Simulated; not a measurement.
Reactions of `[NH2][Zn][SH]`.

Computed with an electronic-structure code on PBE0-D4/def2-TZVP structures; ΔE is electronic, products minus reactants. CCSD(T)/CBS adds triple-zeta CCSD(T) − MP2 to the extrapolated MP2 energy (def2 sets, frozen cores). This one scheme is used for every species. DFT in def2-TZVPP. For Br outer-core shells are correlated without core-valence functions, which leaves a few kJ/mol of doubt a bond. Scalar relativity is left out up to krypton. One conformer a species, not always the lowest.

```tsv
reaction	CCSD(T)/CBS(def2) (kJ/mol)
`[NH2][Zn][SH]` + `OCF` → `[NH2][Zn][O]CF` + H₂S	?
`[NH2][Zn][SH]` + `COCN` → `C[O][Zn][NH2]` + `NCS`	76
`[NH2][Zn][SH]` + HCl → `[SH][Zn][Cl]` + NH₃	-120
`[NH2][Zn][SH]` + HBr → `[NH2][Zn][Br]` + H₂S	-55
`[NH2][Zn][SH]` + CH₃OH → `O[CH2][Zn][SH]` + NH₃	?
`[NH2][Zn][SH]` + CH₃SH → `C[S][Zn][NH2]` + H₂S	13
`[NH2][Zn][SH]` + H₂S → `[SH][Zn][SH]` + NH₃	-83
```

**Question.** Fill in the missing values. (An estimate is asked.)

**Answer.** Computed: `[NH2][Zn][SH]` + `OCF` → `[NH2][Zn][O]CF` + H₂S: +43.5 kJ/mol; `[NH2][Zn][SH]` + CH₃OH → `O[CH2][Zn][SH]` + NH₃: +53.9 kJ/mol.

Largest T1 diagnostic: 0.016, for `C[O][Zn][NH2]`.

Wall-clock times of runs on species here: PBE0-D4/def2-TZVP vibrational analysis (15 runs), 1.5 s to 2.1 min each. They ran on 2 to 4 threads of various AMD EPYC, Arm Neoverse and Intel Xeon processors (where recorded), plus one NVIDIA H100 GPU for one of the runs. Some shared hosts and GPUs; development build.
